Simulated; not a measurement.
Reactions of C5H5F3O3, SMILES `COC(O)=CC(=O)C(F)(F)F`.

Computed with an electronic-structure code on PBE0-D4/def2-TZVP structures; ΔE is electronic, products minus reactants. CBS: MP2 limit from def2 TZ/QZ plus the TZ coupled-cluster correction, frozen cores. This one scheme is used for every species, atoms too. For atomizations the MP2-based limit and the directly extrapolated one differ by several kJ/mol either way, and by 10 to 25 for some Ge, Se and Sn compounds, so smaller differences from it don't rank the levels. Double bonds are as drawn, so ΔE can hold a change between cis and trans. No spin–orbit coupling; open shells (•) take unrestricted orbitals. Spin–orbit coupling would lower the free atoms: a little for C, F, O. Each species was taken in one conformer, which may not be the lowest.

```json
{"reaction": "`CO/C(O)=C\\C(=O)C(F)(F)F` + H₂O → `O=C(O)C(F)(F)F` + `C=C(O)OC`", "HF/CBS(def2) (kJ/mol)": "-49", "CCSD(T)/CBS(def2) (kJ/mol)": "-23"}
{"reaction": "`CO/C(O)=C\\C(=O)C(F)(F)F` + H₂S → `FC(F)(F)S` + `CO/C(O)=C/C=O`", "HF/CBS(def2) (kJ/mol)": "-8", "CCSD(T)/CBS(def2) (kJ/mol)": "-2"}
{"reaction": "`CO/C(O)=C\\C(=O)C(F)(F)F` + H₂ → `CO/C(O)=C/C=O` + trifluoromethane", "HF/CBS(def2) (kJ/mol)": "-121", "CCSD(T)/CBS(def2) (kJ/mol)": "-86"}
{"reaction": "`CO/C(O)=C\\C(=O)C(F)(F)F` → 5 C• + 3 F• + 5 H• + 3 O•", "HF/CBS(def2) (kJ/mol)": "4699", "CCSD(T)/CBS(def2) (kJ/mol)": "6919"}
{"reaction": "`CO/C(O)=C\\C(=O)C(F)(F)F` + propane → `CO/C(O)=C\\C(=O)C(C)C` + trifluoromethane", "HF/CBS(def2) (kJ/mol)": "-36", "CCSD(T)/CBS(def2) (kJ/mol)": "-40"}
{"reaction": "`CO/C(O)=C\\C(=O)C(F)(F)F` + H₂ → `O=C(/C=C/O)C(F)(F)F` + CH₃OH", "HF/CBS(def2) (kJ/mol)": "-91", "CCSD(T)/CBS(def2) (kJ/mol)": "-70"}
{"reaction": "`CO/C(O)=C\\C(=O)C(F)(F)F` → `COC(=O)CC(=O)C(F)(F)F`", "HF/CBS(def2) (kJ/mol)": "-111", "CCSD(T)/CBS(def2) (kJ/mol)": "-96"}
{"reaction": "`CO/C(O)=C\\C(=O)C(F)(F)F` + `O=CO` → `O=COC(F)(F)F` + `CO/C(O)=C/C=O`", "HF/CBS(def2) (kJ/mol)": "-28", "CCSD(T)/CBS(def2) (kJ/mol)": "-2"}
{"reaction": "`CO/C(O)=C\\C(=O)C(F)(F)F` + benzene → `O=C(/C=C(\\O)c1ccccc1)C(F)(F)F` + CH₃OH", "HF/CBS(def2) (kJ/mol)": "-2", "CCSD(T)/CBS(def2) (kJ/mol)": "-26"}
{"reaction": "`CO/C(O)=C\\C(=O)C(F)(F)F` + CH₃OH → `COC(=O)C(F)(F)F` + `C=C(O)OC`", "HF/CBS(def2) (kJ/mol)": "-63", "CCSD(T)/CBS(def2) (kJ/mol)": "-46"}
```

Largest T1 diagnostic: 0.016, for `O=CO`.

Wall times of runs on species here (2 to 22 atoms): PBE0-D4/def2-TZVP relaxation (19 runs), 0.15 s to 4 min each on 2 to 11 threads, plus one NVIDIA H100 GPU for 6 of the runs; PBE0-D4/def2-TZVP vibrational analysis (15 runs), 0.15 s to 5 min each on 2 to 4 threads, plus one NVIDIA H100 GPU for 4 of the runs. They ran on various AMD EPYC and Arm Neoverse processors (where recorded). Some hosts and some GPUs were shared with other jobs. The program was a development build.
